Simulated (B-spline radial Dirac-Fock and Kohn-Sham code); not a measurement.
# The L2-M23M23 Auger spectrum of Rn²⁷⁺

System: the Rn²⁷⁺ ion, configuration [Kr] 4d10 4f13.

Method: multi-electron Dirac-Fock with separately optimised hole states, Breit and Lamb-shift corrections added in first order. Computed with a radial B-spline solver. The two-hole levels come from diagonalising the Coulomb interaction among the jj configurations; intensities are independent-particle Coulomb rates. Kinetic energies are from the vacuum level. Electron correlation is not included. Open outer shells are spectators and are not coupled to the holes.

```
kinetic energy (eV)  J  leading jj holes (weight)  leading LS term (weight)  intensity (%)
             8148.8  0                M2M2 (1.00)                ³P0 (0.65)           27.1
             8782.3  2                M2M3 (1.00)                ¹D2 (0.68)           49.1
             8793.9  1                M2M3 (1.00)                ³P1 (1.00)           22.7
             9393.8  0                M3M3 (1.00)                ¹S0 (0.65)            0.7
             9416.5  2                M3M3 (1.00)                ³P2 (0.68)            0.4
```

The strongest line, by its leading LS label ¹D2, lies at 8782.3 eV. The mean weight of the leading component is 1.00 in jj and 0.73 in LS coupling, so jj labels describe these levels better.
